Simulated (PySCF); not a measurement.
## Ions at one geometry of [Lr(H2CO)]3+

PySCF 2.14.0, RKS PBE0, Lr Stuttgart RSC 1997 with ECP60, O def2-SVP, C def2-SVP, H def2-SVP; non-relativistic Hamiltonian with scalar-relativistic core potentials where named; density fitting; no spin-orbit coupling; singlets restricted, open shells unrestricted. The geometry is relaxed for charge +3, singlet, vacuum:

```xyz
5

Lr    0.0000    0.0000   -0.0186
O     0.0000    0.0000    2.0113
C     0.0000    0.0000    3.2830
H     0.9733    0.0000    3.8238
H    -0.9733    0.0000    3.8238
```

Energies count from the relaxed state; an electron taken off or put on is at rest in vacuum. Charges and spins are Mulliken's.

| state | energy (eV) | spin squared | charge on Lr1 (e) | spin on Lr1 (e) | dipole about the centre of mass (D) |
| --- | --- | --- | --- | --- | --- |
| charge +3, singlet, vacuum | 0.00 | 0.00 | 2.45 | 0.00 | 7.25 |
| charge +2, doublet, vacuum | -18.50 | 0.75 | 1.58 | 1.00 | 6.87 |

What does the state charge +4, doublet, vacuum give?

energy (eV) 28.32, spin squared 0.75, charge on Lr1 (e) 2.74, spin on Lr1 (e) 0.01, dipole about the centre of mass (D) 17.09.

With an electron taken off (doublet) the charges change, summed by element, by Lr +0.29 e, O +0.25 e, C +0.17 e, H +0.29 e. The vertical ionisation energy is 28.32 eV, against −ε(HOMO) = 25.57 eV of the relaxed state. The level lies 2.7 eV too high, as is usual for semilocal functionals and global hybrids, which keep a self-interaction error.

With an electron put on (doublet) the charges change, summed by element, by Lr -0.87 e, O +0.02 e, C -0.05 e, H -0.10 e. The vertical electron affinity is 18.50 eV, against −ε(LUMO) = 20.58 eV of the relaxed state.

Open shells may have lower solutions than those found.

No other spin state of this charge was computed.

Time and hardware: 4 timed runs behind this (inputs of 5 atoms) needed 4.9 to 50 s of wall time each, on 2 threads of Arm Neoverse V1. The hosts were shared, so the times are rough.
